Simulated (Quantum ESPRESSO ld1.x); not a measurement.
Species: the nobelium ion No2+. Configuration: [Xe] 4f14 5d10 5f14 6s1 6p6 6d1 (not the ground configuration). Calculated with ld1.x of Quantum ESPRESSO 7.5: Dirac Kohn-Sham, OLYP, spin-unpolarised, spherical densities, point nucleus; open shells fill j = l - 1/2 first.

Spin-orbit splittings of the eigenvalues, e(l+1/2) - e(l-1/2), with zeta = 2 splitting/(2l+1) and mean radii in bohr:

shell,occ.,splitting (eV),zeta (eV),<r> j=l-1/2,<r> j=l+1/2
2p,6,6498,4332,0.03802,0.04974
3p,6,1538,1025,0.1168,0.1377
3d,10,290.3,116.1,0.1180,0.1239
4p,6,421.6,281.1,0.2664,0.3059
4d,10,73.82,29.53,0.2990,0.3101
4f,14,20.77,5.935,0.2918,0.2971
5p,6,111.2,74.13,0.5606,0.6436
5d,10,16.28,6.512,0.7000,0.7281
5f,14,2.427,0.6935,1.005,1.040
6p,6,17.45,11.63,1.326,1.597
6d,1,0.9714,0.3886,2.446,2.608
7p,0,1.733,1.156,3.782,4.335

The run behind this took 2 s of wall time on one thread (processor not recorded).
